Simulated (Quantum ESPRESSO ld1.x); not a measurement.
Results of a calculation; reference values are marked as such.
Problem. All-electron atom: Cf LXXVII in [Ar] 3d4. Code: ld1.x of Quantum ESPRESSO 7.5. Model: Dirac Kohn-Sham, LDA (Slater exchange, VWN5 correlation), spin-unpolarised, spherical densities, point nucleus; open shells fill j = l - 1/2 first. Some entries of the table are withheld. Estimate them.

| orbital | occ. | eigenvalue (eV) | <r^2> (bohr^2) |
|---|---|---|---|
| 1s1/2 | 2 | -141637 | (1) |
| 2s1/2 | 2 | -32027.9 | 0.003135 |
| 2p1/2 | 2 | -31195.0 | (2) |
| 2p3/2 | 4 | -25871.4 | (3) |
| 3s1/2 | 2 | (4) | 0.01895 |
| 3p1/2 | 2 | -11869.6 | 0.01675 |
| 3p3/2 | 4 | -10490.3 | 0.02170 |
| 3d3/2 | 4 | -10047.9 | 0.01574 |
| 3d5/2 | 0 | -9765.93 | 0.01701 |

Solution. 
(1) 1s1/2 <r^2> (bohr^2): 0.0002172
(2) 2p1/2 <r^2> (bohr^2): 0.002127
(3) 2p3/2 <r^2> (bohr^2): 0.003255
(4) 3s1/2 eigenvalue (eV): -12202.2

Cost: the calculation behind this needed 0.62 s (wall time) on one thread (processor not recorded).
